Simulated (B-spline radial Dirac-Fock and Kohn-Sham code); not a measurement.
## Binding energies of No

System: neutral nobelium, 1s2 2s2 2p6 3s2 3p6 3d10 4s2 4p6 4d10 4f14 5s2 5p6 5d10 5f14 6s2 6p6 6d1 7s1 (not the ground configuration); nuclear rms radius 5.8989 fm (A = 259).

Input of the calculation (task.json; shells as n, l, electrons):

```json
{"items": [{
  "Z": 102,
  "q": 0,
  "cfg": [[1, 0, 2], [2, 0, 2], [2, 1, 6], [3, 0, 2], [3, 1, 6], [3, 2, 10], [4, 0, 2], [4, 1, 6], [4, 2, 10], [4, 3, 14], [5, 0, 2], [5, 1, 6], [5, 2, 10], [5, 3, 14], [6, 0, 2], [6, 1, 6], [6, 2, 1], [7, 0, 1]],
  "A": 259,
  "rrms": 5.8989,
  "do": ["binding"]
}]}
```

Command: `python xray_run.py task.json out`

Model: relaxed Dirac-Fock hole states (ΔSCF) with Breit and QED corrections and a finite nucleus. Program: a B-spline atomic structure program. The model has no electron correlation. Energies are counted from the vacuum level. Subshells whose hole state is unreliable or did not converge are left out.

All terms are in eV, carry their sign (relaxation lowers the binding energy) and add up to the binding energy; ⟨r⟩ is the mean radius of the orbital in the initial state.

```
subshell  −ε (Koopmans)  relaxation    Gaunt  retardation      QED  binding energy  ⟨r⟩ (bohr)
      1s       150389.6     -120.85  -768.28        74.90  -372.11        149203.2       0.012
      2s        29465.9      -74.43   -99.33         8.09   -66.13         29234.1       0.048
   2p1/2        28500.9      -81.15  -165.59        14.11    -9.00         28259.3       0.038
   2p3/2        22008.8      -72.59   -98.20        24.89    -9.44         21853.5       0.050
      3s         7766.9      -45.32   -20.75         1.80   -15.45          7687.2       0.125
   3p1/2         7323.3      -47.24   -33.99         2.28    -2.60          7241.8       0.117
   3p3/2         5774.5      -42.48   -19.60         5.24    -2.68          5715.0       0.138
   3d3/2         5092.8      -46.65   -15.02         1.56     0.94          5033.6       0.118
   3d5/2         4801.9      -45.18   -10.66         1.69     0.26          4748.0       0.124
      4s         2140.0      -24.83    -5.14         0.46    -4.27          2106.2       0.270
   4p1/2         1931.9      -25.14    -8.46         0.53    -0.63          1898.2       0.267
   4p3/2         1503.0      -22.59    -4.38         1.32    -0.69          1476.7       0.305
   4d3/2         1177.2      -23.11    -2.73         0.24     0.27          1151.8       0.298
   4d5/2         1101.5      -22.41    -1.65         0.28     0.10          1077.9       0.309
   4f5/2          672.4      -23.68    -0.22        -0.10     0.28           648.7       0.291
   4f7/2          651.4      -23.29     0.28        -0.09     0.20           628.5       0.297
      5s          512.4      -13.03    -1.27         0.11    -1.15           497.0       0.550
   5p1/2          423.6      -12.65    -2.02         0.11    -0.15           408.9       0.566
   5p3/2          311.8      -10.96    -0.93         0.32    -0.16           300.1       0.646
   5d3/2          180.5       -9.98    -0.41         0.03     0.08           170.2       0.706
   5d5/2          163.5       -9.45    -0.17         0.04     0.04           154.0       0.734
   5f5/2          16.02       -6.73     0.11        -0.03     0.04            9.41       1.016
   5f7/2          13.36       -6.38     0.16        -0.03     0.03            7.15       1.059
   6p1/2          47.62       -4.24    -0.31         0.01    -0.02           43.06       1.356
   6p3/2          29.17       -3.20    -0.10         0.04    -0.01           25.89       1.653
      6d           2.32       -0.13     0.00         0.00     0.00            2.20       5.152
      7s           6.59       -0.76    -0.01         0.00    -0.02            5.80       3.905
```

For the deepest level, K (1s), the Breit terms make up -0.465 % of the binding energy, QED -0.249 % and orbital relaxation -0.081 %.
